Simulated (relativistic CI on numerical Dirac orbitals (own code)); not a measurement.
**Inner-shell lines of Rf⁹¹⁺**

These numbers are calculated, not measured: Dirac-Coulomb-Breit CI, KLI orbitals optimised for each configuration, QED by a radiative potential, unscaled Slater integrals (own radial code, finite nucleus).

Configurations in the expansion (outside the closed core 2s2 2p6): 1s²3s²3p, 1s3s²3p², 1s3s²3p4p, 1s3s3p³, 1s3s3p²4p, 1s²3s3p². Levels of other configurations are missing.

The table holds the strongest lines. The upper levels have an inner-shell vacancy. Auger decay, open to those above the ionisation limit, is not computed, and radiative decays to configurations outside the model are missing too. Absolute energies can be off by a few tenths of a per cent, so close lines can change order. LS names give the leading component, which can be well under half, for lower levels too. Brackets number the levels in order of energy.

| λ (Å) | Upper | Lower | A (s⁻¹) | gA (s⁻¹) |
| --- | --- | --- | --- | --- |
| 0.0823358 | 1s3s3p³ ⁴P°5/2 [16] | 1s²3s3p² ²D5/2 [5] | 6.13e+15 | 3.68e+16 |
| 0.08233 | 1s3s²3p² ⁴P1/2 [11] | 1s²3s²3p ²P°1/2 [1] | 1.37e+16 | 2.73e+16 |
| 0.0823189 | 1s3s3p³ ⁴P°5/2 [16] | 1s²3s3p² ⁴P3/2 [4] | 7.06e+15 | 4.24e+16 |
| 0.0823115 | 1s3s3p³ ²P°3/2 [17] | 1s²3s3p² ²D5/2 [5] | 6.94e+15 | 2.78e+16 |
| 0.0823097 | 1s3s²3p² ⁴P3/2 [12] | 1s²3s²3p ²P°3/2 [3] | 8.19e+15 | 3.28e+16 |
| 0.0823089 | 1s3s²3p² ²D5/2 [13] | 1s²3s²3p ²P°3/2 [3] | 9.06e+15 | 5.44e+16 |
| 0.0823052 | 1s3s²3p² ²P1/2 [14] | 1s²3s²3p ²P°3/2 [3] | 9.13e+15 | 1.83e+16 |
| 0.08227 | 1s3s3p³ ²P°3/2 [19] | 1s²3s3p² ²D5/2 [5] | 4.33e+15 | 1.73e+16 |
| 0.0812418 | 1s3s3p³ ²P°3/2 [17] | 1s²3s3p² ⁴P1/2 [2] | 1.69e+16 | 6.75e+16 |
| 0.0812282 | 1s3s3p³ ⁴D°7/2 [24] | 1s²3s3p² ²D5/2 [5] | 5.10e+15 | 4.08e+16 |
| 0.0812272 | 1s3s²3p² ⁴P3/2 [12] | 1s²3s²3p ²P°1/2 [1] | 5.83e+15 | 2.33e+16 |
| 0.0812234 | 1s3s3p³ ²P°1/2 [18] | 1s²3s3p² ⁴P1/2 [2] | 1.92e+16 | 3.84e+16 |
| 0.0812229 | 1s3s²3p² ²P1/2 [14] | 1s²3s²3p ²P°1/2 [1] | 1.95e+16 | 3.91e+16 |
| 0.0812189 | 1s3s3p³ ⁶S°5/2 [23] | 1s²3s3p² ⁴P3/2 [4] | 3.53e+15 | 2.12e+16 |
| 0.0812093 | 1s3s3p³ ²S°1/2 [29] | 1s²3s3p² ²P1/2 [6] | 1.63e+16 | 3.26e+16 |
| 0.0811995 | 1s3s²3p² ²D3/2 [15] | 1s²3s²3p ²P°1/2 [1] | 1.37e+16 | 5.47e+16 |
| 0.0811979 | 1s3s3p³ ⁴S°3/2 [25] | 1s²3s3p² ⁴P3/2 [4] | 2.44e+16 | 9.77e+16 |
| 0.0811956 | 1s3s3p³ ²D°5/2 [26] | 1s²3s3p² ²D5/2 [5] | 1.87e+16 | 1.12e+17 |
| 0.0811928 | 1s3s3p³ ⁴P°3/2 [27] | 1s²3s3p² ²D5/2 [5] | 1.08e+16 | 4.33e+16 |
| 0.0811892 | 1s3s²3p² ⁴P5/2 [20] | 1s²3s²3p ²P°3/2 [3] | 4.97e+15 | 2.98e+16 |
| 0.081176 | 1s3s3p³ ⁴P°1/2 [28] | 1s²3s3p² ⁴P3/2 [4] | 1.25e+16 | 2.50e+16 |
| 0.0811759 | 1s3s²3p² ²P3/2 [21] | 1s²3s²3p ²P°3/2 [3] | 2.93e+16 | 1.17e+17 |
| 0.0811739 | 1s3s3p³ ²D°3/2 [32] | 1s²3s3p² ²P1/2 [6] | 8.13e+15 | 3.25e+16 |
| 0.0811659 | 1s3s²3p² ²S1/2 [22] | 1s²3s²3p ²P°3/2 [3] | 1.47e+16 | 2.93e+16 |
| 0.0811565 | 1s3s3p³ ²D°5/2 [31] | 1s²3s3p² ²D5/2 [5] | 3.83e+15 | 2.30e+16 |
| 0.0784157 | 1s3s3p²4p ⁴D°7/2 [58] | 1s²3s3p² ²D5/2 [5] | 3.22e+15 | 2.57e+16 |
| 0.0783672 | 1s3s²3p4p ²D5/2 [52] | 1s²3s²3p ²P°3/2 [3] | 3.24e+15 | 1.94e+16 |
| 0.0780251 | 1s3s3p²4p ⁴P°3/2 [49] | 1s²3s3p² ⁴P1/2 [2] | 5.00e+15 | 2.00e+16 |
| 0.0779981 | 1s3s3p²4p ⁴P°5/2 [82] | 1s²3s3p² ²D5/2 [5] | 4.12e+15 | 2.47e+16 |
| 0.0779955 | 1s3s3p²4p ⁴D°7/2 [84] | 1s²3s3p² ²D5/2 [5] | 2.98e+15 | 2.39e+16 |
| 0.077992 | 1s3s3p²4p ²P°3/2 [85] | 1s²3s3p² ²D5/2 [5] | 5.55e+15 | 2.22e+16 |
| 0.0779868 | 1s3s3p²4p ⁴D°5/2 [81] | 1s²3s3p² ⁴P3/2 [4] | 3.27e+15 | 1.96e+16 |
| 0.0779537 | 1s3s²3p4p ²D5/2 [74] | 1s²3s²3p ²P°3/2 [3] | 5.30e+15 | 3.18e+16 |
| 0.0779433 | 1s3s²3p4p ²P3/2 [76] | 1s²3s²3p ²P°3/2 [3] | 4.86e+15 | 1.94e+16 |
| 0.0779409 | 1s3s3p²4p ²F°7/2 [97] | 1s²3s3p² ²D5/2 [5] | 3.02e+15 | 2.42e+16 |

Time and hardware: the run behind this took 0.29 s on one thread (processor not recorded).
